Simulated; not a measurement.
Candidate structures and what became of them. Ga2H4O2. Multiplicity 1 throughout.

A. [OH][GaH][O][GaH2]
B. [OH][GaH][GaH][OH]
C. [OH][Ga]([OH])[GaH2]

Q: Which start leads to the lowest structure found with B3LYP (VWN5)/def2-TZVP, restricted?

A: A (final structure: same bonds; Cs).

|  | first stationary point | final structure | point group | ΔE (kcal/mol) |
|---|---|---|---|---|
| A | minimum | same bonds | Cs | 0.0 |
| B | very flat minimum | same bonds | C2 | 7.3 |
| C | minimum | same bonds | Cs | 6.6 |

ΔE is the electronic energy of the final structure above the lowest one found. Bonds are judged by distance (1.2 times the sum of covalent radii, 1.32 for bridging hydrogen, 1.5 where pieces are held stiffly; atoms across a flat four-ring of two O, N, S or halogen bridges, and doubly bridged s-block atoms, are not joined). An optimiser finds the nearest stationary point, so a lower structure may exist. Each isomer stands in the conformation that its start led to.
